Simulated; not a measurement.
Program: an electronic-structure code. Geometries: PBE0-D4/def2-TZVP. ΔE: electronic, gas phase. CCSD(T)/CBS adds triple-zeta CCSD(T) − MP2 to the extrapolated MP2 energy (def2 sets, frozen cores). This one scheme is used for every species. Functionals use def2-TZVPP. B3LYP here is the variant with VWN-RPA as its local correlation; programs differ in this. Elements past krypton have def2 core potentials. For In outer-core shells are correlated without core-valence functions, which leaves a few kJ/mol of doubt a bond. Each species was taken in one conformer, which may not be the lowest.

Reaction (ligand exchange at the In–C bond): `O=C[SiH2][CH2][InH2]` + H–F → `[F][InH2]` + `C[SiH2]C=O`

`O=C[SiH2][CH2][InH2]`:

Cartesian coordinates in Å:
```
O 2.456 -1.700 -0.552
C 2.457 -0.548 -0.197
Si 0.832 0.439 0.126
C -0.676 -0.582 -0.176
In -2.529 0.473 0.177
H 3.436 -0.027 -0.046
H 0.918 0.931 1.533
H 0.894 1.642 -0.756
H -0.644 -1.456 0.480
H -0.663 -0.928 -1.213
H -3.215 0.438 1.758
H -3.265 1.318 -1.134
```

H–F:

```xyz
2

F     0.337   -0.282    0.137
H    -0.337    0.282   -0.137
```

`[F][InH2]`:

```xyz
4

F     0.224   -0.579   -1.655
In   -0.025    0.064    0.181
H     0.561    1.654    0.337
H    -0.761   -1.138    1.136
```

`C[SiH2]C=O`:

Cartesian coordinates in Å:
```
C -0.958 -0.853 -0.665
Si -0.037 0.701 -0.221
C 1.288 0.305 1.119
O 1.439 -0.807 1.562
H -1.446 -1.269 0.218
H -0.267 -1.605 -1.052
H -1.719 -0.657 -1.423
H -0.924 1.756 0.345
H 0.686 1.295 -1.381
H 1.936 1.133 1.498
```

```json
{"level": "PBE-D4", "ΔE (kJ/mol)": "-89.1", "difference from CCSD(T)/CBS": "-9.2"}
{"level": "r2SCAN-D4", "ΔE (kJ/mol)": "-96.4", "difference from CCSD(T)/CBS": "-16.5"}
{"level": "PBE0-D4", "ΔE (kJ/mol)": "-83.1", "difference from CCSD(T)/CBS": "-3.2"}
{"level": "B3LYP-D4", "ΔE (kJ/mol)": "-96.2", "difference from CCSD(T)/CBS": "-16.3"}
{"level": "ωB97M-V", "ΔE (kJ/mol)": "-90.0", "difference from CCSD(T)/CBS": "-10.1"}
{"level": "B2PLYP", "ΔE (kJ/mol)": "-96.0", "difference from CCSD(T)/CBS": "-16.1"}
{"level": "PBE", "ΔE (kJ/mol)": "-94.7", "difference from CCSD(T)/CBS": "-14.8"}
{"level": "PBE0", "ΔE (kJ/mol)": "-88.3", "difference from CCSD(T)/CBS": "-8.4"}
{"level": "B3LYP", "ΔE (kJ/mol)": "-105.3", "difference from CCSD(T)/CBS": "-25.4"}
{"level": "HF/def2-TZVPP", "ΔE (kJ/mol)": "-106.5", "difference from CCSD(T)/CBS": "-26.6"}
{"level": "SCS-MP2/def2-TZVPP", "ΔE (kJ/mol)": "-81.1", "difference from CCSD(T)/CBS": "-1.2"}
{"level": "CCSD/def2-TZVPP", "ΔE (kJ/mol)": "-79.8", "difference from CCSD(T)/CBS": "0.1"}
{"level": "CCSD(T)/def2-TZVPP", "ΔE (kJ/mol)": "-76.9", "difference from CCSD(T)/CBS": "3.0"}
{"level": "SCS-MP2/def2-QZVPP", "ΔE (kJ/mol)": "-83.4", "difference from CCSD(T)/CBS": "-3.5"}
{"level": "HF/CBS(def2)", "ΔE (kJ/mol)": "-108.9", "difference from CCSD(T)/CBS": "-29.0"}
{"level": "MP2/CBS(def2)", "ΔE (kJ/mol)": "-74.3", "difference from CCSD(T)/CBS": "5.6"}
{"level": "CCSD(T)/CBS", "ΔE (kJ/mol)": "-79.9", "difference from CCSD(T)/CBS": "0"}
```

Largest T1 diagnostic among the species: 0.016.

From PBE to PBE0 (25 % exact exchange), in def2-TZVPP and without D4, ΔE moves by +6.5 kJ/mol. The D4 term adds +9.1 kJ/mol with B3LYP and +5.1 kJ/mol with PBE0; it sums over pairs of atoms, weighted by their polarisabilities, and B3LYP, whose exchange is more repulsive, gets the larger term. In def2-TZVPP, CCSD(T) changes the Hartree–Fock value by +29.6 kJ/mol (the triples alone add +2.9 kJ/mol) and MP2 changes it by +35.3 kJ/mol.

CCSD(T)/CBS has its own doubt, a few kJ/mol and more with outer-core shells, so smaller differences from it don't rank the levels.

Wall times of runs on species here (2 to 12 atoms): PBE0-D4/def2-TZVPP single point (4 runs), 0.15 to 3.4 s each on 2 threads, plus one NVIDIA H100 GPU for one of the runs; B97M-V/def2-TZVPP single point (3 runs), 0.45 to 13 s each on 2 threads; r2SCAN-D4/def2-TZVPP single point (4 runs), 0.5 to 6 s each on 2 threads, plus one NVIDIA H100 GPU for one of the runs; CCSD(T)/def2-TZVPP single point (4 runs), 0.25 s to 1.8 min each on 2 threads, plus one NVIDIA H100 GPU for one of the runs; PBE0-D4/def2-TZVP vibrational analysis (3 runs), 1.2 s to 2.4 min each on 2 threads; CCSD(T)/def2-QZVPP single point (2 runs), 0.75 to 46 s each on 2 threads. They ran on AMD EPYC 7R13 or Arm Neoverse V2 (where recorded). Some hosts and some GPUs were shared with other jobs. The program was a development build.
